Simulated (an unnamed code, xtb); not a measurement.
# C3HB: which of two structures lies lower

We compare X, `B=C=C=[C]`, a triplet, with Y, a singlet given by its coordinates. Both are isolated molecules in the gas phase, relaxed with PBE0-D4/def2-TZVP.

X (Å):

```tsv
atom	x (Å)	y (Å)	z (Å)
C	0.0000	0.0000	-0.0095
C	0.0000	0.0000	-1.2930
C	0.0000	0.0000	-2.5975
B	0.0000	0.0000	1.3648
H	0.0000	0.0000	2.5351
```

Y (Å):

```xyz
5

C    -0.2158   -0.4547   -0.5314
C    -0.1214    0.8418    0.2003
C     0.0207   -0.4086    0.8770
B    -0.3685    0.8291   -1.2658
H    -0.5512    1.4101   -2.2717
```

Close contacts (Å): C1–C2 1.49, C1–C3 1.43, C1–B4 1.49, C2–C3 1.43, C2–B4 1.49, B4–H5 1.18.

Task: Estimate E(Y) − E(X) at the level CCSD(T)/def2-TZVPP.

Result: Calculated at CCSD(T)/def2-TZVPP: E(Y) − E(X) = −14.7 kcal/mol, so structure Y lies lower.

The same difference at several levels:

| level | geometry | E(Y) − E(X) (kcal/mol) | departure from the last row (kcal/mol) | job, with rough time for the two |
| --- | --- | --- | --- | --- |
| HF/STO-3G | GFN2-xTB | +24.5 | +39.2 | single point, 4.1 s |
| r2SCAN-D4/def2-SVP | GFN2-xTB | −3.5 | +11.3 | single point, 4.7 s |
| PBE0-D4/def2-TZVP | PBE0-D4/def2-TZVP | −7.9 | +6.8 | optimisation, 74 s |
| HF/def2-TZVPP | PBE0-D4/def2-TZVP | +4.9 | +19.7 | part of the CCSD(T) run |
| MP2/def2-TZVPP | PBE0-D4/def2-TZVP | −25.8 | −11.1 | part of the CCSD(T) run |
| CCSD(T)/def2-TZVPP | PBE0-D4/def2-TZVP | −14.7 |  | single point, 53 s |

HF/STO-3G, HF/def2-TZVPP put the two in the other order. The largest departure from CCSD(T)/def2-TZVPP is that of HF/STO-3G, 39.2 kcal/mol. The triplet state of X needn't be its ground state.

With harmonic frequencies from PBE0-D4/def2-TZVP (ideal gas, rigid rotor, one conformer each, 298.15 K, 1 atm): the zero-point term adds +0.3 kcal/mol; ΔH is −14.9 and ΔG −14.1 kcal/mol.

Open shells are spin-unrestricted, with notable spin contamination under HF/STO-3G. The correlated steps freeze 4 core orbitals. ΔG holds the spin degeneracy. Programs: unnamed code, xtb 6.7.1; the last row on 2 threads of Intel(R) Xeon(R) Processor @ 2.50GHz (Skylake/Cascade Lake) on a shared host.

Wall-clock times with 5 atoms in the input: unnamed code (10 runs), 0.53 s to 1.7 min each. They ran on 2 threads of Intel Xeon at 2.5 GHz (Skylake/Cascade Lake). Each time covers all that its run computed. The machines were shared, so the times are rough. The unnamed code was a development build.
